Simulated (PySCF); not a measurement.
Ge(F)3(OH) (F3GeHO), SMILES [F][Ge]([OH])([F])[F]. Atoms are numbered in the order given.

```xyz
6

O      0.1849     1.7296     0.0000
Ge     0.0095     0.0090     0.0000
F     -0.8431    -0.5633    -1.3662
F      1.5607    -0.6882     0.0000
F     -0.8431    -0.5633     1.3662
H     -0.6537     2.2072     0.0000
```

Geometry: PBE0-D3(BJ)/def2-SVP. Other conformers were not sampled.

Method: ωB97X/def2-TZVP run with PySCF.

Atomic charges (e):

```tsv
atom	Mulliken	Löwdin	IAO	meta-Löwdin
O1	-0.51	-0.18	-0.75	-0.71
Ge2	1.13	0.26	1.87	1.78
F3	-0.33	-0.09	-0.51	-0.48
F4	-0.32	-0.08	-0.50	-0.47
F5	-0.33	-0.09	-0.51	-0.48
H6	0.35	0.19	0.39	0.37
```
